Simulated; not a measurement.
Input:

Input:
```yaml
crystal:
  periodic: [false, false, false]
  atoms:
    - {symbol: O, position_ang: [1.11506267, -0.63151409, 0.04224857]}
    - {symbol: C, position_ang: [-0.00425118, 0.10072162, -0.00984151]}
    - {symbol: O, position_ang: [-0.05471930, 1.29644549, -0.12667575]}
    - {symbol: O, position_ang: [-1.05807806, -0.71860254, 0.08967140]}
    - {symbol: H, position_ang: [1.85528918, -0.01327768, -0.03185832]}
    - {symbol: H, position_ang: [-1.84790459, -0.16168288, 0.04895372]}
basis:
  gaussian:
    orbitals: cc-pVQZ
hamiltonian:
  xc: hf
```

### Question
What final total energy does it print?

### Answer
-263.78088 Eh (HF/cc-pVQZ). The basis has 280 functions.
